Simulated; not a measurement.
```yaml
crystal:
  periodic: [false, false, false]
  atoms:
    - {symbol: Ge, position_ang: [0.340536, 1.766811, 1.178101]}
    - {symbol: H, position_ang: [0.245320, 1.858486, 2.678726]}
    - {symbol: H, position_ang: [1.520927, 2.142347, 0.588451]}
    - {symbol: H, position_ang: [-0.937026, 2.714198, 0.777796]}
    - {symbol: N, position_ang: [0.033751, 0.012656, 0.640525]}
    - {symbol: C, position_ang: [-0.034844, -0.364327, -0.622028]}
    - {symbol: C, position_ang: [0.074343, -1.926871, -1.028312]}
    - {symbol: H, position_ang: [-0.558612, -0.474943, 1.213205]}
    - {symbol: H, position_ang: [-1.105031, 0.028474, -1.116691]}
    - {symbol: H, position_ang: [0.545785, 0.417797, -1.146461]}
    - {symbol: H, position_ang: [0.981414, -2.129197, -0.453654]}
    - {symbol: H, position_ang: [-0.117110, -1.897774, -1.945097]}
    - {symbol: H, position_ang: [-0.819088, -2.347898, -0.392497]}
basis:
  gaussian: {orbitals: def2-mTZVPP}
total_charge: -1
magnetization: {spin_polarized: true, initial_magnetization: 1}
hamiltonian: {xc: {name: PBE0-DH}}
scf: {omitted_lower_state_checks: [starts]}
output: {forces: true}
```

```sh
$ dft run in.yaml --threads 4 --pin off --events-out ev --progress --plain --max-ram 3916MiB
```

Shortened log:

```
Functional definition: PBE0-DH
  name "PBE0-DH"
  cite "Brémond & Adamo, J. Chem. Phys. 135, 024106 (2011) doi:10.1063/1.3604569"
  cite "Perdew, Burke & Ernzerhof, Phys. Rev. Lett. 77, 3865 (1996) doi:10.1103/PhysRevLett.77.3865"
  parameter a = 1/2
  parameter c = 1/8
  exchange = (1 - a)*pbe_x + a*exact_x
  correlation = (1 - c)*pbe_c + c*(mp2_os + mp2_ss)
these checks for a lower state are left out or cut short: starts
1337 factors; integrals over basis functions are off by at most 1.3e-3 eV
mean field evaluation 1: about -60205.0161 eV, gradient 2.4e1 eV
mean field evaluation 2: about -60205.0189 eV, gradient 2.4e1 eV
mean field evaluation 4: about -60207.2385 eV, gradient 3.3e0 eV
mean field evaluation 8: about -60207.2959 eV, gradient 1.1e-1 eV
mean field evaluation 16: about -60207.2963 eV, gradient 5.1e-4 eV
mean field -60207.29633459 eV, -2212.5773303250 hartree, gradient 8.4e-6 eV, S^2 0.753616; 0 other end points of the search recorded, 0 dependent functions left out
12 core orbitals not correlated: weight in the atoms' cores, before any rotation towards them, 1.000 or more for the frozen orbitals, at most 0.000 for the correlated occupied ones
reference -60207.29635583 eV, -2212.5773311056 hartree; 19, 18 occupied and 112, 113 virtual orbitals, 1337 factors
second order -25.09515991 eV of doubles, -0.00000000 eV of singles
the calculation of the forces begins
Total energy: -60210.43325082 eV, -2212.6926098702 hartree
Atom 0 at     0.340536     1.766811     1.178101 Å, force    -4.481601     2.371528     1.827224 eV/Å
Atom 1 at     0.245320     1.858486     2.678726 Å, force     0.203334    -0.508087     0.549435 eV/Å
Atom 2 at     1.520927     2.142347     0.588451 Å, force     3.373805     0.885905    -1.875823 eV/Å
Atom 3 at    -0.937026     2.714198     0.777796 Å, force     1.053513    -0.669256    -0.058848 eV/Å
Atom 4 at     0.033751     0.012656     0.640525 Å, force     2.214607    -0.674862     2.598978 eV/Å
Atom 5 at    -0.034844    -0.364327    -0.622028 Å, force    -3.588619     0.813093    -5.379819 eV/Å
Atom 6 at     0.074343    -1.926871    -1.028312 Å, force    -0.562595     2.993312    11.275697 eV/Å
Atom 7 at    -0.558612    -0.474943     1.213205 Å, force    -1.882168    -1.273678     1.972645 eV/Å
Atom 8 at    -1.105031     0.028474    -1.116691 Å, force     1.467783    -1.212335     0.613667 eV/Å
Atom 9 at     0.545785     0.417797    -1.146461 Å, force     0.917526    -1.141849    -0.674565 eV/Å
Atom 10 at     0.981414    -2.129197    -0.453654 Å, force     0.242961    -1.044454    -1.242378 eV/Å
Atom 11 at    -0.117110    -1.897774    -1.945097 Å, force    -0.698658    -0.947244    -8.096005 eV/Å
Atom 12 at    -0.819088    -2.347898    -0.392497 Å, force     1.740114     0.407927    -1.510208 eV/Å
Dipole moment:    -0.008773    -0.790349    -0.342133 e Å
Checks for a lower state left out: starts
```

Run time 7.5 s (4 threads of Intel Xeon 6975P-C on a shared host), peak host memory 0.88 GiB.

Correlated methods freeze 12 core orbitals; core or outer-core shells of Ge are correlated, in sets that lack core-valence functions. The highest occupied level of an anion often lies above zero with these methods, and sets without diffuse functions describe the outer electron poorly.

The dipole of an ion depends on the origin.
